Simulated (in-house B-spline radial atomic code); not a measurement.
## Ionising the uranium ion U⁴⁰⁺ with different functionals

Computed with an all-electron radial atomic-structure program (B-spline basis): scalar-relativistic (spin-free X2C) Hamiltonian, Fermi nucleus of rms radius 5.8571 fm, spin-polarised at highest spin, spherical fractional occupations for the functionals, the average over the highest-spin determinants for Hartree-Fock. The ionisation energy is the difference of two self-consistent energies, [Kr] 4d10 4f6 → [Kr] 4d10 4f5, without Breit or QED terms; ε is the level of the shell that loses the electron (its least bound occupied spin orbital). There is no spin-orbit coupling in this Hamiltonian.

Hybrids are left out here: with spherical fractional occupations of an open shell their exact exchange keeps a self-interaction that integer-occupation calculations don't have.

| method | rung | ΔSCF (eV) | -ε(4f) (eV) |
| --- | --- | --- | --- |
| Hartree-Fock | Hartree-Fock | ? | ? |
| LDA VWN5 | LDA | ? | ? |
| PBE | GGA | 1842.72 | 1807.27 |
| PW91 | GGA | 1842.94 | 1807.49 |
| BLYP | GGA | 1842.33 | 1806.86 |

Task: What does Hartree-Fock give?

Result: ΔSCF 1844.40 eV, and -ε(4f) = 1847.31 eV.

Task: What does LDA VWN5 give?

Result: ΔSCF 1842.86 eV, and -ε(4f) = 1807.38 eV.

Task: How do they compare with the NIST value?

Result: NIST lists 1830 eV ± 90 (tabulated theory, ground level to ground level). Errors run from +12.33 to +14.40 eV; all lie within about twice that uncertainty, so the table can't rank the methods. Hartree-Fock also lacks correlation.

Timing: 5 timed runs behind this took 0.14 to 0.24 s of wall time each (median 0.17 s), on one thread (processor not recorded).
